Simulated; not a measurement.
Ionisation ladder of silver, from Ag to Ag21+. Each ion is in the ground configuration listed by NIST, and IE = E(next ion) - E(this ion). All-electron calculation, Dirac Kohn-Sham, PBE, spin-unpolarised, spherical densities, point nucleus; open shells are shared between the two j in proportion to 2j + 1. Program: a radial shooting solver on a logarithmic mesh with Libxc functionals.

species      configuration  E (hartree)  IE, Delta-SCF (eV)  -e(HOMO) (eV)   HOMO  <r> HOMO (bohr)  IE, NIST (eV)       kind  error (eV)
Ag           [Kr] 4d10 5s1  -5317.24063               7.759          4.406  5s1/2             3.17          7.576       exp.      +0.183
Ag+              [Kr] 4d10  -5316.95547              22.115         15.415  4d5/2             1.40         21.484       exp.      +0.631
Ag2+              [Kr] 4d9  -5316.14276              36.191         28.641  4d5/2             1.32           34.8  semi-emp.      +1.391
Ag3+              [Kr] 4d8  -5314.81278              51.710         43.464  4d5/2             1.25             49     theory      +2.710
Ag4+              [Kr] 4d7  -5312.91247              68.450         59.601  4d5/2             1.20             65     theory      +3.450
Ag5+              [Kr] 4d6  -5310.39697              86.263         76.876  4d5/2             1.16             82     theory      +4.263
Ag6+              [Kr] 4d5  -5307.22686              105.05         95.165  4d5/2             1.12            106     theory        -1.0
Ag7+              [Kr] 4d4  -5303.36651              124.72         114.38  4d5/2             1.09            125     theory        -0.3
Ag8+              [Kr] 4d3  -5298.78315              145.23         134.46  4d5/2             1.06            145     theory        +0.1
Ag9+              [Kr] 4d2  -5293.44621              166.51         155.34  4d5/2             1.03            167     theory        -0.5
Ag10+             [Kr] 4d1  -5287.32690              188.55         176.98  4d5/2             1.01            188     theory        +0.5
Ag11+                 [Kr]  -5280.39798              273.83         259.19  4p3/2            0.900          271.5  semi-emp.        +2.4
Ag12+    [Ar] 3d10 4s2 4p5  -5270.33510              299.04         284.09  4p3/2            0.887            294     theory        +5.0
Ag13+    [Ar] 3d10 4s2 4p4  -5259.34542              324.71         309.45  4p3/2            0.874            321     theory        +3.7
Ag14+    [Ar] 3d10 4s2 4p3  -5247.41257              350.78         335.24  4p3/2            0.862            347     theory        +3.8
Ag15+    [Ar] 3d10 4s2 4p2  -5234.52176              377.20         361.40  4p3/2            0.850            381     theory        -3.8
Ag16+    [Ar] 3d10 4s2 4p1  -5220.66009              403.91         387.88  4p3/2            0.839          408.4  semi-emp.        -4.5
Ag17+        [Ar] 3d10 4s2  -5205.81652              474.85         460.78  4s1/2            0.793            469     theory        +5.8
Ag18+        [Ar] 3d10 4s1  -5188.36612              503.36         489.00  4s1/2            0.785          500.9  semi-emp.        +2.5
Ag19+            [Ar] 3d10  -5169.86793              888.25         853.57  3d5/2            0.337            885     theory        +3.2
Ag20+             [Ar] 3d9  -5137.22536              953.41         917.82  3d5/2            0.331            946     theory        +7.4
Ag21+             [Ar] 3d8  -5102.18823              1020.2         983.69  3d5/2            0.326           1013     theory        +7.2

Reference values: NIST Atomic Spectra Database (exp. = measured, semi-emp. = semi-empirical, theory = theoretical value adopted there). The ionisation energy per charge of the ion left behind rises most, in proportion, at Ag19+ ([Ar] 3d10), from 26.493 to 44.412 eV. Against the entries that are not theoretical the mean signed error is +1.6 % and the largest +4.0 %. Spin polarisation and multiplet splitting are left out, so open shells lie too high by an amount that depends on their filling. Sharing an open shell by 2j + 1 raises it above the true ground level by a part of the spin-orbit splitting, which enters the differences from NIST.

Beside tabulated values, note that spin-unpolarised runs miss the spin-polarisation part of the exchange energy of open shells.

Cost: 23 timed runs behind this took 0.09 to 0.15 s of wall time each (median 0.12 s), on one thread (processor not recorded).
